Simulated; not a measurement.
One composition, many first guesses: GeH2. Multiplicity 1 throughout.

Calculation: frozen-core CCSD(T)/def2-TZVP, restricted as run.

|  | start | first stationary point | final structure | point group | ΔE (kcal/mol) |
|---|---|---|---|---|---|
| A | bent 90 | minimum | same bonds, bent, 92° | C2v | 0.0 |
| B | bent 150 | minimum | same bonds, bent, 92° | C2v | 0.0 |
| C | linear | saddle of order 2 (D∞h; linear; against the end: Ge–H 1.49 against 1.59 Å; sorted bond angles differing by up to 88°) | same bonds, bent, 92° | C2v | 0.0 |
| D | bent 120 | minimum | same bonds, bent, 92° | C2v | 0.0 |

A symmetric start tends to keep its symmetry and may stop on a saddle point; such points were followed down their imaginary modes. ΔE is the electronic energy of the final structure above the lowest one found. Bonds are judged by distance (1.2 times the sum of covalent radii, 1.32 for bridging hydrogen, 1.5 where pieces are held stiffly; atoms across a flat four-ring of two O, N, S or halogen bridges, and doubly bridged s-block atoms, are not joined). An optimiser finds the nearest stationary point, so a lower structure may exist.
The log notes that the restricted HF determinant, a minimum among restricted ones, is lowered by spin polarisation, as is common in HF with low-lying triplets, stretched bonds or diradicals.
C: Runs at its linear first point give bends that are not degenerate, as for one component of a Π or Δ state.
